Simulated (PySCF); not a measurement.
## Static response to an electric field

Species: C₄H₇Cl₂N.
Numbering: `[H]/[N:3]=[C:2](/[CH3:1])[CH2:4][CH:5]([Cl:6])[Cl:7]` (hydrogens: H8, H9, H10 on C1; H11 on N3; H12, H13 on C4; H14 on C5)

Structure used (GFN2-xTB), in Å, numbered top down from 1:
```xyz
14
C4H7Cl2N angstrom
C     -1.881    0.112   -0.068
C     -0.592   -0.635   -0.117
N     -0.506   -1.671   -0.819
C      0.549   -0.050    0.711
C      1.573    0.601   -0.202
Cl     0.891    2.040   -0.996
Cl     3.025    1.085    0.720
H     -1.720    1.141   -0.383
H     -2.261    0.126    0.952
H     -2.608   -0.362   -0.720
H      0.395   -2.144   -0.812
H      1.048   -0.855    1.257
H      0.178    0.684    1.426
H      1.908   -0.071   -0.996
```

Level: PBE0/def2-SVPD (PySCF), static field, nuclei fixed, core orbitals frozen in the response. The polarisability tensor in these axes (au):

```
x   93.34  2.88  7.78
y    2.88 84.69  1.72
z    7.78  1.72 73.84
```

Q: Diagonalise the tensor; give its mean and Δα, where Δα² is half the sum of the squared differences of the eigenvalues.

A: Principal values 71.08, 83.84 and 96.95 au; mean 83.96 au = 12.44 Å³ = 13.84 × 10⁻⁴⁰ C²·m²/J; Δα = 22.41 au (27 % of the mean).

Q: What is the dipole moment, and where does it point?

A: (-0.06, -0.42, 1.29) D, 1.36 D in size, pointing from the negative to the positive side. Measured along this direction, the outermost atoms are Cl6 at the negative end and H12 at the positive end.

Q: In a dilute gas of rigid molecules at 400 K, how does the orientational term μ²/3kT compare with the electronic polarisability?

A: In Gaussian units μ²/3kT = 11.09 Å³ against 12.44 Å³, a ratio of 0.89; the Debye molar polarisation (4π/3)N_A(α + μ²/3kT) is 59.4 cm³/mol, leaving out the vibrational part.

Q: In TDDFT the mean static polarisability is Σ f/ω² over all singlet excitations (ω in hartree). How much of it do the 6 lowest give? Their energies (eV) and oscillator strengths: 5.13, 0.0015; 6.44, 0.0027; 6.82, 0.0150; 6.87, 0.0107; 6.91, 0.0060; 7.18, 0.0294.

A: They add up to 1.01 au, 1.2 % of the 83.96 au; the largest single term is 0.42 au, from the state at 7.18 eV. Terms in order: 0.04, 0.05, 0.24, 0.17, 0.09, 0.42 au. Higher excitations give the rest. The strengths listed sum to 0.065.

Q: Find the Langevin capture rate constant for O2+ (31.990 u) meeting this molecule (138.996 u), k = 2.342 × 10⁻⁹ cm³/s × √(α in Å³ / reduced mass in u).

A: The reduced mass is 26.00 u, so k = 1.62 × 10⁻⁹ cm³/s. The formula leaves out the permanent dipole, which adds to the capture rate.

Q: Give the eigenvalues of the traceless quadrupole moment Θ = ½Σq(3rr − r²1), origin at the centre of nuclear charge.

A: -13.20, 3.88, 9.32 D·Å. The values depend on the origin, since the dipole doesn't vanish. The electronic extent ⟨r²⟩ about the same centre is 1288 bohr², a root-mean-square distance of 2.24 Å for the 72 electrons.

Isolated species at its GFN2-xTB geometry (one conformer only).

The TDDFT PBE0/def2-SVPD run behind this (14 atoms in its input) took 53 s (wall time) on one thread of Arm Neoverse N1, with a peak memory of 0.87 GiB. The host was shared, so the time is rough.
